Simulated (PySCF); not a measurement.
`CCc1ccccc1N`. The calculation used PBE0-D3(BJ)/def2-SVP geometry optimisation, gas phase (PySCF).

```
atom  x, y, z in Å
C1     2.6196    0.5088   -0.1534
C2     1.3503    0.8675   -0.9262
C3     0.1263    0.1375   -0.4411
C4    -0.3256   -1.0128   -1.0897
C5    -1.4433   -1.7208   -0.6519
C6    -2.1301   -1.2627    0.4705
C7    -1.7006   -0.1222    1.1396
C8    -0.5730    0.5903    0.7013
N9    -0.1910    1.7537    1.3479
H10    2.8383   -0.5658   -0.2447
H11    3.4913    1.0683   -0.5270
H12    2.5207    0.7220    0.9234
H13    1.5019    0.6418   -1.9933
H14    1.1741    1.9566   -0.8739
H15    0.2197   -1.3568   -1.9739
H16   -1.7748   -2.6155   -1.1827
H17   -3.0110   -1.7977    0.8341
H18   -2.2445    0.2333    2.0197
H19   -0.5682    1.8826    2.2774
H20    0.7836    2.0127    1.2821
```

Problem. Which two atoms are farthest apart?

Solution. H11···H17, 7.24 Å; the next longest distance is 6.46 Å.

Problem. What is the repulsion energy of the bare nuclei, Σ ZA·ZB/RAB?

Solution. 428.31 Eh over 190 pairs, with full nuclear charges and distances in bohr; the largest single term is 16.05 Eh (C8 with N9).

Problem. How far apart are these pairs, which share no bond: C2···N9, C4···N9, C6···H15, N9···H16, H15···H20, H19···H20?

Solution. C2···N9 2.887 Å (3 bonds apart); C4···N9 3.690 Å (3 bonds apart); C6···H15 3.392 Å (3 bonds apart); N9···H16 5.292 Å (5 bonds apart); H15···H20 4.719 Å (5 bonds apart); H19···H20 1.684 Å (2 bonds apart).

Problem. How far are the heavy atoms from their best plane (unweighted least squares)?

Solution. 0.347 Å rms; C1 0.75, C2 0.52, C3 0.27, C4 0.20, C5 0.05, C6 0.24, C7 0.19, C8 0.06, N9 0.17 Å (magnitudes).

Problem. What are the angles C2–C1–H10, C2–C3–C4, C8–C7–H18, C6–C7–C8, C7–C8–N9, C8–N9–H19?

Solution. From the scalar product of the two bond vectors; for C2–C1–H10 it is -0.5925 Å² over 1.5287 × 1.1004 Å², cos θ = -0.3522. C2–C1–H10 110.6°; C2–C3–C4 120.9°; C8–C7–H18 119.0°; C6–C7–C8 120.9°; C7–C8–N9 120.1°; C8–N9–H19 115.7°.

No PBE0-D3(BJ)/def2-SVP frequencies stand behind this structure, so it isn't proved a minimum. One conformer, not necessarily the lowest.

The PBE0-D3(BJ)/def2-SVP geometry optimisation behind this (20 atoms in its input) needed 2.4 min on one thread (processor not recorded).
